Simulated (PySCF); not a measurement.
# Ionisation energy of Rf⁶⁰⁺ by level of theory

Rf⁶⁰⁺ [Kr] 4d8 [4d3/2^4 4d5/2^4, M_J = 4] → Rf⁶¹⁺ [Kr] 4d7 [4d3/2^4 4d5/2^3, M_J = 9/2], as a difference of total energies. Calculation: PySCF 2.14, in an uncontracted even-tempered set (16 s from 11 bohr⁻², ratio 2.8; 14 p from 14 bohr⁻², ratio 2.8; 9 d from 14 bohr⁻², ratio 2.8; 3 f from 56 bohr⁻², ratio 3); the two-component X2C-1e Hamiltonian. Correlated levels: [Ar] 3d10 frozen; the 88 highest virtual spinors dropped. "Screened" scales the spin-orbit matrix elements by Boettger's factors to mimic the two-electron term; Breit and QED terms are absent.

```tsv
method	ionisation energy (eV)
GHF (spin-free)	4068.6
GMP2 (spin-free)	4069.0
GHF (screened spin-orbit)	4024.2
GMP2 (screened spin-orbit)	4024.5
```

Breit and QED terms and the two-electron picture change are absent.

The spin-free rows relax to the high-spin LS determinant and lack the spin-orbit shift.

The labels give the starting determinants; with spin-orbit coupling the two ends relaxed to ⟨J²⟩ = 20.00, ⟨L²⟩ = 13.78, ⟨S²⟩ = 2.09 and ⟨J²⟩ = 24.75, ⟨L²⟩ = 16.99, ⟨S²⟩ = 2.73.

For comparison: 4025 ± 10 eV (theoretical estimate listed by NIST; NIST Atomic Spectra Database, ionization energies).
